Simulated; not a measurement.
Species: neutral cerium. Configuration: [Xe] 4f1 5d1 6s2 (the NIST ground configuration). All-electron calculation, scalar-relativistic Kohn-Sham, LDA (Slater exchange, Perdew-Wang correlation), spin-polarised, spherical densities, finite nucleus; open shells are filled with parallel spins first (spin-orbit coupling, left out, can overturn this in heavy ions); Fermi nuclear charge, rms radius 4.8771 fm. Program: a radial shooting solver on a logarithmic mesh with Libxc functionals.

Normalised radial functions P(r) = r R(r), r in bohr:

r         6s down    5d up  5d down
0.001012   0.0111   0.0000   0.0000
0.001382   0.0144   0.0000   0.0000
0.001873   0.0184   0.0000   0.0000
0.002559   0.0233   0.0000   0.0000
0.003468   0.0289   0.0000   0.0000
0.004738   0.0352   0.0001   0.0001
0.006421   0.0412   0.0002   0.0002
0.008772   0.0460   0.0005   0.0005
0.01189    0.0473   0.0012   0.0012
0.01624    0.0421   0.0028   0.0028
0.02201    0.0275   0.0062   0.0060
0.03007    0.0006   0.0134   0.0130
0.04075   -0.0343   0.0269   0.0262
0.05568   -0.0670   0.0517   0.0503
0.07546   -0.0746   0.0892   0.0868
0.1031    -0.0355   0.1375   0.1339
0.1397     0.0429   0.1753   0.1707
0.1909     0.1080   0.1658   0.1614
0.2587     0.0774   0.0720   0.0701
0.3534    -0.0581  -0.1021  -0.0994
0.4789    -0.1609  -0.2537  -0.2471
0.6543    -0.0772  -0.2497  -0.2432
0.8867     0.1426  -0.0377  -0.0370
1.211      0.2594   0.2904   0.2824
1.642      0.1017   0.5462   0.5323
2.243     -0.2356   0.6267   0.6132
3.04      -0.4923   0.5380   0.5330
4.153     -0.5322   0.3635   0.3729
5.628     -0.3799   0.1936   0.2110
7.689     -0.1739   0.0727   0.0867
10.42     -0.0491   0.0183   0.0244
14.24     -0.0072   0.0025   0.0040

6s down: eigenvalue -3.694 eV, 5 radial nodes at r = 0.0303, 0.120, 0.314, 0.733, 1.82 bohr, <r> = 4.37 bohr, 90 % of the charge inside 6.43 bohr. 5d up: eigenvalue -3.420 eV, 2 radial nodes at r = 0.298, 0.921 bohr, <r> = 2.91 bohr, 90 % of the charge inside 4.63 bohr. 5d down (empty): eigenvalue -2.862 eV, 2 radial nodes at r = 0.297, 0.922 bohr, <r> = 3.01 bohr, 90 % of the charge inside 4.85 bohr.

Cost: the calculation behind this took 0.23 s of wall time on one thread (processor not recorded).
